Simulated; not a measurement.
The gradient vanishes at this geometry of [Ga(OH)2]+.

```xyz
5

Ga     0.0000     0.0000     0.0000
O      0.0190     0.0000     1.7201
H     -0.8517     0.0000     2.1720
O     -0.0190     0.0000    -1.7201
H      0.8517     0.0000    -2.1720
```
Charge +1, spin multiplicity 1.

Is this stationary point a minimum or a saddle point for PBE/def2-TZVP, restricted? Give the evidence from the Hessian.

First-order saddle, 185i cm⁻¹. Vibrational wavenumbers (cm⁻¹): 185i, 161, 182, 670, 808, 854 (the lowest ones). The lowest imaginary mode moves mainly H3, H5. Stepping along it and relaxing lowers the energy by 0.031 eV: the bonds are kept, in a shape that is bent, 168° (that point against this one: sorted bond angles differing by up to 12°), and the point group is then C2 (minimum).
